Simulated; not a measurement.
PBE against PBE0 for Ga(Et)3, multiplicity 1. Each level is taken at its own relaxed geometries (where no basis is named, def2-SVP; DFT functionals carry a dispersion term only where D3 is named).

The structure compared is the lowest at PBE0 among those that both levels reach and that pass the checks made (modes over 15 cm⁻¹, clear bonding, no singlet with degenerate open orbitals and, where defined, T1 under 0.022 for singlets or 0.03 for open shells and <S²> within 0.1 of the pure value). Its geometry at PBE0:

```xyz
22

Ga    -0.0532     0.3814     0.0840
C     -0.4817     1.9104    -1.1119
C      0.4436     2.1343    -2.3036
H     -1.5260     1.7714    -1.4489
H     -0.5216     2.8130    -0.4736
H      0.1403     3.0004    -2.9165
H      1.4839     2.3150    -1.9877
H      0.4676     1.2604    -2.9748
C      1.5350    -0.7516    -0.3039
C      1.8543    -1.8590     0.6952
H      1.3917    -1.1704    -1.3177
H      2.3962    -0.0666    -0.4153
H      1.0293    -2.5845     0.7822
H      2.7555    -2.4314     0.4163
H      2.0294    -1.4613     1.7082
C     -1.2288    -0.0199     1.6414
C     -2.1376    -1.2330     1.4254
H     -1.8373     0.8697     1.8758
H     -0.5857    -0.1932     2.5224
H     -2.7660    -1.4440     2.3075
H     -2.8261    -1.0904     0.5758
H     -1.5622    -2.1507     1.2196
```
Charge 0, spin multiplicity 1.

```json
[
 {"quantity": "mean C–C bond (Å)", "PBE": "1.535", "PBE0": "1.527", "PBE − PBE0": "+0.008"},
 {"quantity": "mean C–Ga bond (Å)", "PBE": "2.005", "PBE0": "1.990", "PBE − PBE0": "+0.016"},
 {"quantity": "mean C–H bond (Å)", "PBE": "1.112", "PBE0": "1.104", "PBE − PBE0": "+0.008"},
 {"quantity": "highest mode (cm⁻¹)", "PBE": "3042", "PBE0": "3133", "PBE − PBE0": "-90"},
 {"quantity": "harmonic zero-point energy (kcal/mol)", "PBE": "117.56", "PBE0": "121.40", "PBE − PBE0": "-3.84"}
]
```

The ab initio and DFT runs are restricted. PBE started from a stationary point reached with GFN2-xTB; PBE0 started from a stationary point reached with GFN2-xTB. Only some starts were tried; other isomers or loose complexes may lie lower. Modes are matched by rank, not by symmetry. 

PBE0 is itself an approximate functional, so these are differences between two approximations. Differences are taken before rounding.
Bonds are judged by distance (1.2 times the sum of covalent radii, 1.32 for bridging hydrogen, 1.5 where pieces are held stiffly; atoms across a flat four-ring of two O, N, S or halogen bridges, and doubly bridged s-block atoms, are not joined).
